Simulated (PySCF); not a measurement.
## Dipole response of Fm⁸⁷⁺ (fermium, charge +87)

[Ne] 3s2 3p1, 2P determinant. All numbers are calculated (PySCF 2.14, the non-relativistic Hamiltonian (point nucleus), in an uncontracted even-tempered set (16 s from 33 bohr⁻², ratio 2.5; 10 p from 43 bohr⁻², ratio 2.5; 4 d from 160 bohr⁻², ratio 2.7; 4 f from 240 bohr⁻², ratio 2.7)). Coupled (time-dependent) response in atomic units; α is the mean over directions.

| method | mean α (bohr³) | α xx, yy, zz | C₆ (like pair) | S(−4) |
| --- | --- | --- | --- | --- |
| UHF | 0.002353 | 0.002655, 0.001747, 0.002655 | 3.671e-05 | 3.509e-05 |
| PBE0 | 0.002273 | 0.002580, 0.001659, 0.002580 | 3.436e-05 | 3.365e-05 |

S(−4) is the Cauchy moment in α(ω) = α(0) + S(−4) ω² + …

Spin-orbit coupling is absent.

α(iu) at PBE0:

```json
{"u (hartree)": "0", "α(iu) (bohr³)": "0.002273"}
{"u (hartree)": "0.900", "α(iu) (bohr³)": "0.002246"}
{"u (hartree)": "1.80", "α(iu) (bohr³)": "0.002169"}
{"u (hartree)": "3.60", "α(iu) (bohr³)": "0.001911"}
{"u (hartree)": "5.40", "α(iu) (bohr³)": "0.001600"}
{"u (hartree)": "7.20", "α(iu) (bohr³)": "0.001310"}
{"u (hartree)": "9.00", "α(iu) (bohr³)": "0.001069"}
{"u (hartree)": "13.5", "α(iu) (bohr³)": "0.0006726"}
{"u (hartree)": "18.0", "α(iu) (bohr³)": "0.0004612"}
{"u (hartree)": "27.0", "α(iu) (bohr³)": "0.0002664"}
{"u (hartree)": "45.0", "α(iu) (bohr³)": "0.0001387"}
```

A single London oscillator, α(iu) = α/(1 + u²/ω²), gives C₆ = (3/4) ω α². Matching the computed C₆ needs ω = 4 × 3.436e-05 / (3 × 0.002273²) = 8.87 hartree.

For an ion, C₆ is the dispersion term alone; charge-induced terms of lower order in 1/R come first.

The components differ because the open shell of this determinant is not spherical; for a pure term their mean is the scalar polarisability.

A non-relativistic calculation at this Z misses sizeable relativistic shifts. Spin-orbit coupling, absent here, splits the open shell strongly.
